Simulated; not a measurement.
**Nudged elastic band run: AlBClH₂N**

The input (input.yaml):

```yaml
crystal:
  periodic: [false, false, false]
  atoms:
    - { symbol: Cl, position_ang: [-1.347281, -2.758716, 0.595247] }
    - { symbol: Al, position_ang: [-0.314286, -1.104466, -0.175272] }
    - { symbol: B, position_ang: [0.619661, 0.562746, -0.748093] }
    - { symbol: "N", position_ang: [-0.04666, 0.548846, 0.482675] }
    - { symbol: H, position_ang: [1.242478, 1.380768, -1.335345] }
    - { symbol: H, position_ang: [-0.111811, 1.306923, 1.134589] }
basis:
  gaussian: { orbitals: "6-31G*" }
hamiltonian:
  xc: hf
neb:
  order_check: false
  images: 9
  f_tol: 0.03
  max_iterations: 45
  final_atoms:
    - { symbol: Cl, position_ang: [-0.00530517, -1.72561171, -1.20192042] }
    - { symbol: Al, position_ang: [-1.40552318, -1.16360932, 1.85033084] }
    - { symbol: B, position_ang: [-0.20968772, -0.44632876, 0.09176555] }
    - { symbol: "N", position_ang: [0.39546226, 0.77171952, -0.19139282] }
    - { symbol: H, position_ang: [0.91092333, 0.95318402, -1.0273988] }
    - { symbol: H, position_ang: [0.35623147, 1.54674725, 0.43241665] }
  initial_path:
    images:
      - { positions_ang: [[-1.347281, -2.758716, 0.595247], [-0.314286, -1.104466, -0.175272], [0.619661, 0.562746, -0.748093], [-0.04666, 0.548846, 0.482675], [1.242478, 1.380768, -1.335345], [-0.111811, 1.306923, 1.134589]] }
      - { positions_ang: [[-1.34444952, -2.78423174, 0.59400913], [-0.3296485, -1.07465076, -0.13425575], [0.52901553, 0.58126545, -0.83307346], [0.07549577, 0.56338499, 0.45185571], [1.23893924, 1.35133847, -1.19556552], [-0.12725151, 1.29899458, 1.07083088]] }
      - { positions_ang: [[-1.34161804, -2.80974748, 0.59277127], [-0.34501101, -1.04483551, -0.09323949], [0.43837006, 0.59978491, -0.91805391], [0.19765153, 0.57792399, 0.42103643], [1.23540048, 1.32190893, -1.05578604], [-0.14269202, 1.29106617, 1.00707275]] }
      - { positions_ang: [[-1.33878657, -2.83526321, 0.5915334], [-0.36037351, -1.01502027, -0.05222324], [0.34772459, 0.61830436, -1.00303437], [0.3198073, 0.59246298, 0.39021714], [1.23186172, 1.2924794, -0.91600657], [-0.15813253, 1.28313775, 0.94331463]] }
      - { positions_ang: [[-1.33595509, -2.86077895, 0.59029554], [-0.37573602, -0.98520503, -0.01120699], [0.25707912, 0.63682381, -1.08801483], [0.44196306, 0.60700197, 0.35939786], [1.22832296, 1.26304986, -0.77622709], [-0.17357304, 1.27520934, 0.87955651]] }
      - { positions_ang: [[-1.33312361, -2.88629469, 0.58905767], [-0.39109852, -0.95538978, 0.02980926], [0.16643365, 0.65534326, -1.17299528], [0.56411883, 0.62154096, 0.32857857], [1.22478419, 1.23362033, -0.63644761], [-0.18901354, 1.26728092, 0.81579839]] }
      - { positions_ang: [[-1.06755992, -2.6541581, 0.23086206], [-0.59398345, -0.99703369, 0.39391358], [0.09120938, 0.43500886, -0.92004312], [0.53038752, 0.65157668, 0.22458429], [1.16201202, 1.17753307, -0.71463785], [-0.07996454, 1.32317419, 0.73912204]] }
      - { positions_ang: [[-0.80199623, -2.4220215, -0.12733356], [-0.79686838, -1.0386776, 0.75801789], [0.0159851, 0.21467445, -0.66709095], [0.4966562, 0.68161239, 0.12059001], [1.09923985, 1.1214458, -0.79282809], [0.02908446, 1.37906745, 0.66244569]] }
      - { positions_ang: [[-0.53643254, -2.18988491, -0.48552918], [-0.99975332, -1.0803215, 1.12212221], [-0.05923917, -0.00565995, -0.41413878], [0.46292489, 0.7116481, 0.01659574], [1.03646768, 1.06535854, -0.87101833], [0.13813347, 1.43496072, 0.58576934]] }
      - { positions_ang: [[-0.27086885, -1.95774831, -0.8437248], [-1.20263825, -1.12196541, 1.48622652], [-0.13446345, -0.22599435, -0.16118661], [0.42919358, 0.74168381, -0.08739854], [0.9736955, 1.00927128, -0.94920857], [0.24718247, 1.49085398, 0.50909299]] }
      - { positions_ang: [[-0.00530517, -1.72561171, -1.20192042], [-1.40552318, -1.16360932, 1.85033084], [-0.20968772, -0.44632876, 0.09176555], [0.39546226, 0.77171952, -0.19139282], [0.91092333, 0.95318402, -1.0273988], [0.35623147, 1.54674725, 0.43241665]] }
```

Launched with:

```bash
$ dft run input.yaml --threads 1 --pin off --max-ram 2048MiB --backend cpu --events-out ev --progress --plain --runs-dir out
```

Output, in part (warnings, iteration lines):

```
NEB end point (image 0): max|allowed force component| = 1.880e-2 eV/Å (the criterion of neb.relax_end_points is 1.000e-2)
NEB end point (image 10): max|allowed force component| = 2.259e-2 eV/Å (the criterion of neb.relax_end_points is 1.000e-2)
NEB iter   1: max|band force component| = 4.213e1 eV/Å  barrier→ = 14.3126 eV  barrier← = 13.5756 eV  Δτ_max = 0.2000 Å  (536 SCF iters)
NEB iter   2: max|band force component| = 7.180e0 eV/Å  barrier→ = 7.0261 eV  barrier← = 6.2891 eV  Δτ_max = 0.2000 Å  (351 SCF iters)
NEB iter   3: max|band force component| = 3.849e0 eV/Å  barrier→ = 6.0794 eV  barrier← = 5.3424 eV  Δτ_max = 0.1986 Å  (325 SCF iters)
NEB iter   4: max|band force component| = 2.878e0 eV/Å  barrier→ = 5.6976 eV  barrier← = 4.9606 eV  Δτ_max = 0.2000 Å  (334 SCF iters)
NEB iter   5: max|band force component| = 1.887e0 eV/Å  barrier→ = 5.2767 eV  barrier← = 4.5397 eV  Δτ_max = 0.1994 Å  (322 SCF iters)
NEB iter   6: max|band force component| = 4.486e0 eV/Å  barrier→ = 5.6139 eV  barrier← = 4.8769 eV  Δτ_max = 0.0995 Å  (336 SCF iters)
NEB iter   7: max|band force component| = 3.745e0 eV/Å  barrier→ = 5.6845 eV  barrier← = 4.9475 eV  Δτ_max = 0.1047 Å  (326 SCF iters)
NEB iter   8: max|band force component| = 2.100e0 eV/Å  barrier→ = 5.4070 eV  barrier← = 4.6700 eV  Δτ_max = 0.1028 Å  (326 SCF iters)
NEB iter   9: max|band force component| = 2.255e0 eV/Å  barrier→ = 5.0072 eV  barrier← = 4.2702 eV  Δτ_max = 0.1045 Å  (336 SCF iters)
NEB iter  10: max|band force component| = 1.875e0 eV/Å  barrier→ = 4.6844 eV  barrier← = 3.9474 eV  Δτ_max = 0.2000 Å  (345 SCF iters)
NEB iter  11: max|band force component| = 5.888e0 eV/Å  barrier→ = 4.4468 eV  barrier← = 3.7098 eV  Δτ_max = 0.0989 Å  (329 SCF iters)
NEB iter  12: max|band force component| = 3.420e0 eV/Å  barrier→ = 4.1086 eV  barrier← = 3.3716 eV  Δτ_max = 0.1951 Å  (323 SCF iters)
NEB iter  13: max|band force component| = 2.367e0 eV/Å  barrier→ = 3.6859 eV  barrier← = 2.9489 eV  Δτ_max = 0.1986 Å  (333 SCF iters)
NEB iter  14: max|band force component| = 6.509e0 eV/Å  barrier→ = 3.2083 eV  barrier← = 2.4713 eV  Δτ_max = 0.0999 Å  (356 SCF iters)
NEB iter  15: max|band force component| = 2.757e0 eV/Å  barrier→ = 3.3485 eV  barrier← = 2.6115 eV  Δτ_max = 0.1964 Å  (334 SCF iters)
NEB iter  16: max|band force component| = 3.905e0 eV/Å  barrier→ = 3.8733 eV  barrier← = 3.1363 eV  Δτ_max = 0.0975 Å  (319 SCF iters)
NEB iter  17: max|band force component| = 2.968e0 eV/Å  barrier→ = 3.4094 eV  barrier← = 2.6724 eV  Δτ_max = 0.0999 Å  (324 SCF iters)
NEB iter  18: max|band force component| = 3.182e0 eV/Å  barrier→ = 2.2801 eV  barrier← = 1.5431 eV  Δτ_max = 0.1001 Å  (348 SCF iters)
NEB iter  19: max|band force component| = 2.607e0 eV/Å  barrier→ = 2.1214 eV  barrier← = 1.3844 eV  Δτ_max = 0.0509 Å  (320 SCF iters)
NEB iter  20: max|band force component| = 1.916e0 eV/Å  barrier→ = 2.1132 eV  barrier← = 1.3762 eV  Δτ_max = 0.0500 Å  (317 SCF iters)
NEB iter  21: max|band force component| = 1.675e0 eV/Å  barrier→ = 2.1052 eV  barrier← = 1.3682 eV  Δτ_max = 0.1012 Å  (306 SCF iters)
NEB iter  22: max|band force component| = 1.050e0 eV/Å  barrier→ = 2.1122 eV  barrier← = 1.3752 eV  Δτ_max = 0.1001 Å  (310 SCF iters)
NEB iter  23: max|band force component| = 7.483e-1 eV/Å  barrier→ = 2.1659 eV  barrier← = 1.4289 eV  Δτ_max = 0.1012 Å  (309 SCF iters)
NEB iter  24: max|band force component| = 1.306e0 eV/Å  barrier→ = 2.1467 eV  barrier← = 1.4097 eV  Δτ_max = 0.0501 Å  (306 SCF iters)
NEB iter  25: max|band force component| = 7.307e-1 eV/Å  barrier→ = 2.1767 eV  barrier← = 1.4397 eV  Δτ_max = 0.1012 Å  (319 SCF iters)
NEB iter  26: max|band force component| = 1.297e0 eV/Å  barrier→ = 2.2059 eV  barrier← = 1.4689 eV  Δτ_max = 0.1000 Å  (319 SCF iters)
NEB iter  27: max|band force component| = 2.183e0 eV/Å  barrier→ = 2.1959 eV  barrier← = 1.4589 eV  Δτ_max = 0.0502 Å  (309 SCF iters)
NEB iter  28: max|band force component| = 2.080e0 eV/Å  barrier→ = 2.1745 eV  barrier← = 1.4375 eV  Δτ_max = 0.0499 Å  (315 SCF iters)
NEB iter  29: max|band force component| = 1.446e0 eV/Å  barrier→ = 2.1680 eV  barrier← = 1.4310 eV  Δτ_max = 0.0998 Å  (316 SCF iters)
NEB iter  30: max|band force component| = 8.627e-1 eV/Å  barrier→ = 2.1906 eV  barrier← = 1.4536 eV  Δτ_max = 0.1933 Å  (313 SCF iters)
NEB iter  31: max|band force component| = 8.023e-1 eV/Å  barrier→ = 2.2172 eV  barrier← = 1.4802 eV  Δτ_max = 0.1982 Å  (301 SCF iters)
NEB iter  32: max|band force component| = 1.098e0 eV/Å  barrier→ = 2.6710 eV  barrier← = 1.9340 eV  Δτ_max = 0.1003 Å  (310 SCF iters)
NEB iter  33: max|band force component| = 8.780e-1 eV/Å  barrier→ = 2.5050 eV  barrier← = 1.7680 eV  Δτ_max = 0.1007 Å  (301 SCF iters)
NEB iter  34: max|band force component| = 8.292e-1 eV/Å  barrier→ = 2.3234 eV  barrier← = 1.5864 eV  Δτ_max = 0.1018 Å  (312 SCF iters)
NEB iter  35: max|band force component| = 8.319e-1 eV/Å  barrier→ = 2.3108 eV  barrier← = 1.5738 eV  Δτ_max = 0.0503 Å  (301 SCF iters)
NEB iter  36: max|band force component| = 1.937e0 eV/Å  barrier→ = 2.3086 eV  barrier← = 1.5716 eV  CI = image 6  Δτ_max = 0.1001 Å  (306 SCF iters)
NEB iter  37: max|band force component| = 1.890e0 eV/Å  barrier→ = 2.5961 eV  barrier← = 1.8591 eV  CI = image 6  Δτ_max = 0.1993 Å  (305 SCF iters)
NEB iter  38: max|band force component| = 2.295e0 eV/Å  barrier→ = 3.3181 eV  barrier← = 2.5811 eV  CI = image 6  Δτ_max = 0.2000 Å  (305 SCF iters)
NEB iter  39: max|band force component| = 2.502e0 eV/Å  barrier→ = 3.8640 eV  barrier← = 3.1270 eV  CI = image 6  Δτ_max = 0.0999 Å  (299 SCF iters)
NEB iter  40: max|band force component| = 2.255e0 eV/Å  barrier→ = 4.0734 eV  barrier← = 3.3364 eV  CI = image 6  Δτ_max = 0.1012 Å  (297 SCF iters)
NEB iter  41: max|band force component| = 9.438e-1 eV/Å  barrier→ = 3.9943 eV  barrier← = 3.2573 eV  CI = image 6  Δτ_max = 0.1003 Å  (309 SCF iters)
NEB iter  42: max|band force component| = 8.771e-1 eV/Å  barrier→ = 3.9875 eV  barrier← = 3.2505 eV  CI = image 6  Δτ_max = 0.1001 Å  (303 SCF iters)
NEB iter  43: max|band force component| = 5.982e-1 eV/Å  barrier→ = 3.9832 eV  barrier← = 3.2462 eV  CI = image 6  Δτ_max = 0.0997 Å  (298 SCF iters)
NEB iter  44: max|band force component| = 3.666e-1 eV/Å  barrier→ = 3.9766 eV  barrier← = 3.2396 eV  CI = image 6  Δτ_max = 0.1002 Å  (299 SCF iters)
NEB iter  45: max|band force component| = 5.946e-1 eV/Å  barrier→ = 3.9696 eV  barrier← = 3.2326 eV  CI = image 6  Δτ_max = 0.0501 Å  (300 SCF iters)
Error: NEB band did not converge after 45 iterations: max|band force component| = 5.95e-1 eV/Å (threshold 3.0e-2); raise `neb.max_iterations` in a new run, which can start from the last band evaluated (`neb.initial_path`, with `crystal.atoms` and `neb.final_atoms` set to its first and last images), …
```

It did not converge within its limit. The band didn't meet its force threshold, so its energies are provisional: the largest band force was still 0.59 eV/Å, and over the last iterations the top moved between 3.97 and 3.98 eV. The orbitals stay closed-shell, which can raise the energy where a bond breaks towards radicals; this wasn't checked here.

Final band (atoms are numbered from 1 in the order of the input):

```
image  path coordinate (Å)  energy (kJ/mol)  Cl1–Al2 (Å)  Al2–N4 (Å)  B3–H5 (Å)
    0                 0.00              0.0         2.10        1.80       1.18
    1                 1.53             28.3         2.21        2.43       1.16
    2                 3.03             18.2         2.18        3.47       1.17
    3                 4.53             22.1         2.17        3.76       1.17
    4                 6.03             19.3         2.17        3.09       1.17
    5                 7.43             23.8         2.16        4.10       1.17
    6                 8.82            383.0         2.17        3.88       1.28
    7                 9.89            169.8         2.18        4.06       2.06
    8                10.96            146.1         2.25        3.88       2.04
    9                12.03            115.6         2.55        3.61       2.08
   10                13.09             71.1         3.40        3.34       2.11
```

The run took 13 min on 1 CPU thread of a shared host.
